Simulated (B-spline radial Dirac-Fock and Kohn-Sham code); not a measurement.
**Auger decay of the 2s hole in Lv**

System: the Lv atom, 1s2 2s2 2p6 3s2 3p6 3d10 4s2 4p6 4d10 4f14 5s2 5p6 5d10 5f14 6s2 6p6 6d10 7s2 7p4 (predicted ground configuration).

Input of the calculation (task.json; shells as n, l, electrons):

```json
{"items": [{
  "Z": 116,
  "q": 0,
  "cfg": [[1, 0, 2], [2, 0, 2], [2, 1, 6], [3, 0, 2], [3, 1, 6], [3, 2, 10], [4, 0, 2], [4, 1, 6], [4, 2, 10], [4, 3, 14], [5, 0, 2], [5, 1, 6], [5, 2, 10], [5, 3, 14], [6, 0, 2], [6, 1, 6], [6, 2, 10], [7, 0, 2], [7, 1, 4]],
  "A": 293,
  "rrms": 6.1226,
  "do": ["binding", "quiet", "decay"],
  "holes": ["K", "L1", "L2", "L3", "M1", "M2", "M3", "M4", "M5", "N1", "N2", "N3", "N4", "N5", "N6", "N7"]
}]}
```

Command: `python xray_run.py task.json out`

Level of theory: one-electron (LDA, Dirac) transition rates at Dirac-Fock energies; a B-spline atomic structure program. Kinetic energies are configuration averages from the vacuum level; the two-hole energies are estimated from single-hole states.

| transition | kinetic energy (eV) | width (meV) | share (%) |
| --- | --- | --- | --- |
| L1-L3M1 | 2077.8 | 1190 | 8.6 |
| L1-L3M2 | 2589.4 | 392 | 2.8 |
| L1-L3M3 | 5860.7 | 399 | 2.9 |
| L1-L3M4 | 6665.2 | 2880 | 20.8 |
| L1-L3M5 | 7206.1 | 3020 | 21.8 |
| L1-L3N1 | 10597.9 | 252 | 1.8 |
| L1-L3N4 | 12221.1 | 609 | 4.4 |
| L1-L3N5 | 12372.4 | 643 | 4.6 |
| L1-L3N6 | 12918.7 | 230 | 1.7 |
| L1-L3N7 | 12963.1 | 250 | 1.8 |
| L1-L3O5 | 13822.0 | 161 | 1.2 |
| L1-M1M2 | 20295.5 | 303 | 2.2 |
| L1-M1M3 | 23532.6 | 287 | 2.1 |
| L1-M1M4 | 24342.8 | 184 | 1.3 |
| L1-M1M5 | 24867.4 | 178 | 1.3 |
| L1-M4M5 | 29447.3 | 206 | 1.5 |

Coster-Kronig rates are the weakest part of this model and often come out 1.5 to 2.5 times too large. The listed channels hold 81 % of the non-radiative rate. Summed by principal shells, of 13.8 eV in all: LLM 56.9 %, LLN 15.9 %, LMM 11.1 %, LLO 6.5 %, LMN 5.4 %, LMO 1.5 %.
